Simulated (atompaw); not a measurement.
## Before and after: PAW (atompaw) potential for curium (Cm)

```
Element                 : curium (Cm)
Generator               : atompaw 4.2.0.5
Type                    : PAW
Functional              : LDA (PW92)
Relativity              : scalar-relativistic
Frozen core             : [Xe] 4f14 5d10
Valence charge          : 18
Reference configuration : 5f7 6s2 6p6 6d1 7s0 7p0 (charge +2)
Partial waves           : 6s (bound): rc 2.20 bohr; 7s (bound, empty): rc 2.30 bohr; 6p (bound): rc 2.85 bohr; 7p (bound, empty): rc 3.00 bohr; 6d (bound): rc 2.10 bohr; 6d channel at 2.5 Ry: rc 3.00 bohr; 5f (bound): rc 1.30 bohr; 5f channel at -1 Ry: rc 1.30 bohr
Local potential         : troulliermartins scheme with l = 4 at -0.5 Ry, radius 2.75 bohr
Core correction         : smooth core density matched at 1.65 bohr
Augmentation charge     : sinc compensation charge, radius 2.50 bohr; PAW radius 3.00 bohr; waves and projectors: custom rrkj vanderbiltortho
```

Change: all radii scaled by about 0.89 (s 1.96, p 2.54, d 1.86, f 1.16 bohr); local potential troulliermartins scheme with l = 4 at -0.5 Ry, radius 2.44 bohr; augmentation sinc compensation charge, radius 2.22 bohr; PAW radius 2.66 bohr; waves and projectors: custom rrkj vanderbiltortho; core correction smooth core density matched at 1.46 bohr.

Cutoffs: the cutoffs (Ry, on a coarse ladder) from which the occupation-weighted sum of valence levels, in a spherical-Bessel basis at the reference potential, stays within 10 and 1 mRy of its value at 400 Ry; they do not see the model core or the augmentation charge, which bear on the density cutoff.

Task: What does the change do?

Result: The potential gets harder (110 Ry and 180 Ry → 140 Ry and 230 Ry); neither file shows a bound ghost. A smaller radius makes the pseudo-wave follow the all-electron one further in, where it bends more sharply, so more plane waves are needed.

```tsv
quantity	base	changed
cutoff, loose	110 Ry	140 Ry
cutoff, tight	180 Ry	230 Ry
loose cutoff by channel (10 mRy a level)	s 10 Ry, p 8 Ry, d 15 Ry, f 80 Ry	s 12 Ry, p 10 Ry, d 12 Ry, f 90 Ry
bound ghosts	none	none
lowest overlap eigenvalue by channel	s 0.05, p 0.64, d 0.72, f 0.98	s 0.17, p 0.04, d 0.83, f 0.98
```

 The cutoffs see the waves, projectors and local potential, not the compensation charge or the core.

Time and hardware: of two timed runs behind this, the shorter took 9.1 s of wall time and the longer 9.3 s, on one thread (processor not recorded).
